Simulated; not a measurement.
C₄H₁₃ClHfN₂O (`C[NH][Hf]([Cl])([O]C)[N](C)C`) from Hartree–Fock to CCSD(T)

```xyz
22

C    -1.021    2.389   -1.799
N    -1.116    1.391   -0.753
Hf    0.472    0.519    0.164
Cl    1.719    2.227    1.294
O     1.564   -0.430   -1.091
C     2.219   -0.888   -2.227
N    -0.313   -0.806    1.468
C    -1.089   -0.222    2.538
C    -0.202   -2.238    1.565
H    -1.460    2.052   -2.747
H    -1.503    3.333   -1.520
H     0.029    2.626   -2.003
H    -2.078    1.157   -0.549
H     2.380   -1.969   -2.163
H     3.196   -0.403   -2.329
H     1.634   -0.681   -3.130
H    -1.135    0.871    2.442
H    -0.654   -0.436    3.524
H    -2.125   -0.591    2.539
H     0.399   -2.632    0.743
H     0.274   -2.543    2.508
H    -1.188   -2.723    1.526
```

Charge 0, multiplicity 1. Correlated methods include outer-core shells of Hf, which these sets cover unevenly. Hf: def2 effective core potential. The geometry is a stationary point of PBE0-D4/def2-TZVP. It is one conformer, not always the lowest. Frozen core, restricted reference.

```json
{"basis": "def2-SVP", "HF (Eh)": "-849.57725", "MP2 corr.": "-1.46409"}
{"basis": "def2-TZVPP", "HF (Eh)": "-850.14223", "MP2 corr.": "-1.88367"}
{"basis": "def2-QZVPP", "HF (Eh)": "-850.17203", "MP2 corr.": "-2.04329"}
```

(1) Estimate the CCSD correlation energy and the (T) correction in each basis where they were run (hartree).

Answers

(1) 
| basis | CCSD corr. | (T) |
| --- | --- | --- |
| def2-SVP | -1.54748 | -0.04751 |
| def2-TZVPP | -1.94885 | -0.08149 |

Wall times of runs on this molecule (22 atoms): PBE0-D4/def2-SVP single point, 14 s; PBE0-D4/def2-TZVPP single point, 18 s; PBE0-D4/def2-QZVPP single point, 18 s; CCSD(T)/def2-SVP single point, 22 s; CCSD(T)/def2-TZVPP single point, 50 s; PBE0-D4/def2-TZVP relaxation, 2.3 min. They ran on one NVIDIA H100 GPU, with 4 threads (processor not recorded). Some GPUs were shared, so the times are rough. The program was a development build.
